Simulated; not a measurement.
One change: `N#[C][Ge]([F])([F])[Cl]` becomes `N#[C][GeH]([F])[F]`.

PBE0-D4/def2-TZVP geometries, multiplicity 1.

Scalar relativity is left out up to krypton.

| property | `N#[C][Ge]([F])([F])[Cl]` |
| --- | --- |
| HOMO–LUMO gap (B3LYP/def2-TZVPP) / eV | 8.41 |
| size of the dipole moment (B3LYP/def2-TZVPP) / D | 1.83 |
| LUMO energy (ωB97M-V/def2-TZVPP) / eV | 0.53 |
| HOMO energy (PBE/def2-TZVPP) / eV | -9.14 |
| HOMO–LUMO gap (ωB97M-V/def2-TZVPP) / eV | 13.49 |
| HOMO–LUMO gap (PBE0/def2-TZVPP) / eV | 9.01 |

What does the change do to each property? (Best estimate.)

Computed: 
```tsv
property	`N#[C][GeH]([F])[F]`	shift
HOMO–LUMO gap (B3LYP/def2-TZVPP) / eV	8.68	0.27
size of the dipole moment (B3LYP/def2-TZVPP) / D	3.00	1.17
LUMO energy (ωB97M-V/def2-TZVPP) / eV	0.55	0.02
HOMO energy (PBE/def2-TZVPP) / eV	-9.09	0.05
HOMO–LUMO gap (ωB97M-V/def2-TZVPP) / eV	13.64	0.15
HOMO–LUMO gap (PBE0/def2-TZVPP) / eV	9.21	0.20
```

With PBE0 the HOMO falls by 0.10 eV and the LUMO rises by 0.10 eV, so the gap widens by about 0.20 eV. PBE moves the HOMO by 0.05 eV and ωB97M-V by -0.13 eV. Dipoles are sizes alone; their direction can turn.

B3LYP here is the variant with VWN-RPA as its local correlation; programs differ in this.

Positive LUMOs are unbound, so they and the gaps depend on the basis.

Wall-clock times of runs on species here (6 atoms): PBE0-D4/def2-TZVPP single point (2 runs), 1.5 to 7 s each on 2 to 4 threads; PBE0-D4/def2-TZVP vibrational analysis, 58 s on 4 threads. The processor was Intel Xeon 6975P-C (where recorded). Some hosts were shared, and the program was a development build.
